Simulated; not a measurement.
Calculated with an electronic-structure code (gas phase, PBE0-D4/def2-TZVP geometries, no zero-point term in ΔE). CBS: MP2 limit from def2 TZ/QZ plus the TZ coupled-cluster correction, frozen cores. Functionals use def2-TZVPP. One conformer a species, not always the lowest. Close contacts that the SMILES don't draw, and that count in the energies: Al···F 2.25 Å in `FC(F)(F)C[O][AlH2]`.

Consider the cleavage of the Al–P bond: `C#C[SiH2][PH][AlH2]` + `OCC(F)(F)F` → `FC(F)(F)C[O][AlH2]` + `C#C[SiH2]P`.

CCSD(T)/CBS gives -46.0 kJ/mol.

(1) Another level gave -49.2 kJ/mol. Which?
A. r2SCAN-D4/def2-TZVPP
B. B97M-V/def2-TZVPP
C. revPBE/def2-TZVPP
D. LDA (SPW92)/def2-TZVPP

Largest T1 diagnostic among the species: 0.014.

Results:

(1) B. B97M-V -49.2, revPBE -33.7, r2SCAN-D4 -40.3, LDA (SPW92) -26.0 kJ/mol.

The D4 term adds +7.4 kJ/mol with B3LYP and +3.8 kJ/mol with PBE0; it sums over pairs of atoms, weighted by their polarisabilities, and B3LYP, whose exchange is more repulsive, gets the larger term. In def2-TZVPP, CCSD(T) changes the Hartree–Fock value by +28.0 kJ/mol (the triples alone add +5.9 kJ/mol) and MP2 changes it by +30.7 kJ/mol. At CCSD(T), def2-SVP lies −22.0 kJ/mol from the extrapolated value and def2-TZVPP −2.1 kJ/mol.

CCSD(T)/CBS has its own doubt, a few kJ/mol and more with outer-core shells, so smaller differences from it don't rank the levels.

B3LYP here is the variant with VWN-RPA as its local correlation; programs differ in this.

Wall times of runs on species here (9 to 11 atoms): CCSD(T)/def2-SVP single point (4 runs), 2.1 to 16 s each; r2SCAN-D4/def2-TZVPP single point (4 runs), 1.2 to 7 s each; PBE0-D4/def2-TZVP relaxation (4 runs), 7.5 to 61 s each; PBE0-D4/def2-TZVP vibrational analysis (4 runs), 39 s to 4.2 min each. They ran on 2 to 4 threads of AMD EPYC 9R45 or Arm Neoverse V1. The hosts were shared, and the program was a development build.
